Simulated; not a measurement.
`OC1BC=C1` + H₂ → `B1C=CC1` + H₂O at 298.15 K and 1 bar (hydrogenolysis of a C–O bond).

Isolated molecules relaxed with PBE0-D4/def2-TZVP; ΔE leaves out vibrations. CBS: MP2 limit from def2 TZ/QZ plus the TZ coupled-cluster correction, frozen cores. This one scheme is used for every species. One conformer a species, not always the lowest.

| species | CCSD(T)/CBS energy (Eh) | H − E (kJ/mol) | S (J/(mol·K)) |
| --- | --- | --- | --- |
| `OC1BC=C1` | -217.06428 | 214.5 | 294.3 |
| H₂ | -1.17544 | 35.1 | 130.4 |
| `B1C=CC1` | -141.89978 | 199.4 | 266.3 |
| H₂O | -76.37941 | 66.4 | 188.7 |

H − E and S are ideal-gas, rigid-rotor, harmonic terms from PBE0-D4/def2-TZVP, for one conformer and one mirror image of each species. For small species the MP2-based limit differs from directly extrapolated CCSD(T) by up to some mEh (0.8 for H₂); such offsets cancel only in part. 1 Eh = 2625.50 kJ/mol, R = 8.31446 J/(mol·K).

Task: By hand: ΔE, ΔH, ΔS and ΔG.

Result: ΔE = (-141.89978) + (-76.37941) − (-217.06428) − (-1.17544) = -0.03947 Eh = -103.6 kJ/mol. Δ(H − E) = 199.4 + 66.4 − 214.5 − 35.1 = 16.2, so ΔH = -87.4 kJ/mol. ΔS = 266.3 + 188.7 − 294.3 − 130.4 = 30.3 J/(mol·K). ΔG = -87.4 − 298.15 × (30.3)/1000 = -96.4 kJ/mol.

Task: By hand: the equilibrium constant, and the temperature at which ΔG would vanish if ΔH and ΔS stayed fixed.

Result: log₁₀ K = −ΔG/(RT ln 10) = 16.9. ΔH and −TΔS have one sign here, so there is no such temperature.

ΔH outweighs TΔS. A doubt of 5 kJ/mol in ΔE shifts log₁₀ K by 0.9 here. Other conformers and mirror images would add mixing entropy, several J/(mol·K) or more a flexible species. These are equilibria of isolated gas molecules and say nothing of rates. Largest T1 diagnostic: 0.012 (customary marks: 0.02 for closed shells, 0.045 for open ones).

Wall-clock times of runs on species here (2 to 10 atoms): PBE0-D4/def2-TZVP relaxation (4 runs), 0.15 to 47 s each; PBE0-D4/def2-TZVP vibrational analysis (4 runs), 0.15 s to 3.2 min each. They ran on 2 threads of Arm Neoverse V1 (where recorded). Some hosts were shared with other jobs. The program was a development build.
